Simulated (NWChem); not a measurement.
System: C5H4O; SMILES C#CC1=CCO1

The following NWChem deck was run.

```
start job
memory heap 200 mb stack 900 mb global 1100 mb
geometry units angstroms noautosym nocenter noautoz
  C     -0.062057     2.672434     0.000000
  C      0.013730     1.461804     0.000000
  C      0.109206     0.049366     0.000000
  C      1.066869    -0.902868     0.000000
  C     -0.061143    -1.890523     0.000000
  O     -0.993498    -0.778219     0.000000
  H     -0.129897     3.745173     0.000000
  H      2.151970    -0.935123     0.000000
  H     -0.192119    -2.507166    -0.904003
  H     -0.192119    -2.507166     0.904003
end
basis spherical
  C library 6-31g*
  O library 6-31g*
  H library 6-31g*
end
dft
  xc m05-2x
  iterations 150
end
cosmo
  dielec 46.7
end
task dft energy
```

Geometry: optimised at PBE0/def2-SVP.

Level: M05-2X/6-31G* with COSMO at NWChem's default radii, gas-phase geometry; the question gives the dielectric constant.

What results follow from this input? (M05-2X/6-31G* (spherical d), COSMO on the gas-phase geometry.) Quantities: electrostatic solvation energy (kcal/mol); dipole in solution (D).


- electrostatic solvation energy (kcal/mol) = -5.5
- dipole in solution (D) = 1.93
